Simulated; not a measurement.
A set of 12 reactions (hydrogenolysis), with CCSD(T)/CBS values in kJ/mol:

```csv
reaction,ΔE
`[CH3][Ga]([Cl])[C]#N` + H₂ → `[CH3][GaH][Cl]` + `C#N`,27.5
`O[SiH2]O[SiH](Cl)Cl` + H₂ → `O[SiH2]O[SiH2]Cl` + HCl,85.6
`[CH3][GeH]([F])[GeH3]` + H₂ → `[CH3][GeH2][GeH3]` + H–F,37.2
`C[Si](C)(O)P` + H₂ → `C[SiH](O)P` + CH₄,-21.4
`COCC(=O)O` + H₂ → `CC(=O)O` + CH₃OH,-106.5
`CC(Br)(Br)Br` + H₂ → `CC(Br)Br` + HBr,-95.1
`CC(C)[O][Al]([F])[Cl]` + H₂ → `CC(C)[O][AlH][Cl]` + H–F,153.3
`C=CB(Cl)Cl` + H₂ → `C=CBCl` + HCl,65.0
`FCCCOCF` + H₂ → `COCF` + `CCF`,-48.4
`FCCCOCF` + H₂ → `CCCF` + `OCF`,-91.1
`COB(N)N` + H₂ → `NBN` + CH₃OH,81.5
`CBOC(=O)O` + H₂ → `CBOC=O` + H₂O,-19.4
```

Computed with an electronic-structure code on PBE0-D4/def2-TZVP structures; ΔE is electronic, products minus reactants. CBS: MP2 limit from def2 TZ/QZ plus the TZ coupled-cluster correction, frozen cores. This one scheme is used for every species. DFT in def2-TZVPP. For Br, Ga, Ge outer-core shells are correlated without core-valence functions, which leaves a few kJ/mol of doubt a bond. Scalar relativity is left out up to krypton. Each species was taken in one conformer, which may not be the lowest.

(1) Give the mean, mean absolute and largest difference (level minus CCSD(T)/CBS, kJ/mol) for: r2SCAN-D4, ωB97X-V, B2PLYP, PBE, r2SCAN, PBE0, HF/def2-TZVPP, CCSD/def2-TZVPP, HF/def2-QZVPP, MP2/def2-QZVPP, SCS-MP2/def2-QZVPP, HF/CBS(def2), MP2/CBS(def2), CCSD/CBS(def2). (Best estimate.)

The largest T1 diagnostic in the set is 0.015, for `CBOC=O` (customary mark 0.02).

CCSD(T)/CBS is a level of theory with its own doubt, and the functionals carry their triple-zeta basis error, so these figures describe this set and don't rank the functionals.

Results:

(1) The program gave:
```json
{"level": "r2SCAN-D4", "mean": "5.4", "mean absolute": "6.2", "largest": "20.4"}
{"level": "ωB97X-V", "mean": "1.3", "mean absolute": "4.5", "largest": "14.3"}
{"level": "B2PLYP", "mean": "-2.8", "mean absolute": "5.4", "largest": "-10.1"}
{"level": "PBE", "mean": "-3.1", "mean absolute": "6.2", "largest": "12.4"}
{"level": "r2SCAN", "mean": "3.9", "mean absolute": "6.0", "largest": "19.6"}
{"level": "PBE0", "mean": "-6.1", "mean absolute": "8.0", "largest": "-15.3"}
{"level": "HF/def2-TZVPP", "mean": "-15.9", "mean absolute": "17.8", "largest": "-47.9"}
{"level": "CCSD/def2-TZVPP", "mean": "-4.7", "mean absolute": "5.0", "largest": "-14.5"}
{"level": "HF/def2-QZVPP", "mean": "-16.0", "mean absolute": "17.9", "largest": "-48.3"}
{"level": "MP2/def2-QZVPP", "mean": "4.8", "mean absolute": "4.9", "largest": "12.7"}
{"level": "SCS-MP2/def2-QZVPP", "mean": "0.7", "mean absolute": "2.4", "largest": "6.6"}
{"level": "HF/CBS(def2)", "mean": "-16.0", "mean absolute": "18.0", "largest": "-48.4"}
{"level": "MP2/CBS(def2)", "mean": "5.0", "mean absolute": "5.3", "largest": "15.0"}
{"level": "CCSD/CBS(def2)", "mean": "-4.4", "mean absolute": "4.4", "largest": "-9.5"}
```

Wall times of runs on species here (2 to 15 atoms): PBE0-D4/def2-TZVPP single point (33 runs), 0.05 to 13 s each on 2 to 4 threads, plus one NVIDIA H100 GPU for 3 of the runs; CCSD(T)/def2-QZVPP single point (8 runs), 0.15 to 87 s each on 2 threads; wB97X-V/def2-TZVPP single point (33 runs), 0.15 to 26 s each on 2 to 4 threads, plus one NVIDIA H100 GPU for 3 of the runs; MP2/def2-QZVPP single point (25 runs), 4.1 to 35 s each on 2 to 4 threads, plus one NVIDIA H100 GPU for 6 of the runs; PBE0-D4/def2-TZVP relaxation (33 runs), 0.15 to 91 s each on 2 to 4 threads, plus one NVIDIA H100 GPU for 6 of the runs; PBE0-D4/def2-TZVP vibrational analysis (26 runs), 0.15 s to 3.8 min each on 2 to 4 threads, plus one NVIDIA H100 GPU for 2 of the runs. They ran on various AMD EPYC, Arm Neoverse and Intel Xeon processors (where recorded). Some hosts and some GPUs were shared with other jobs. The program was a development build.
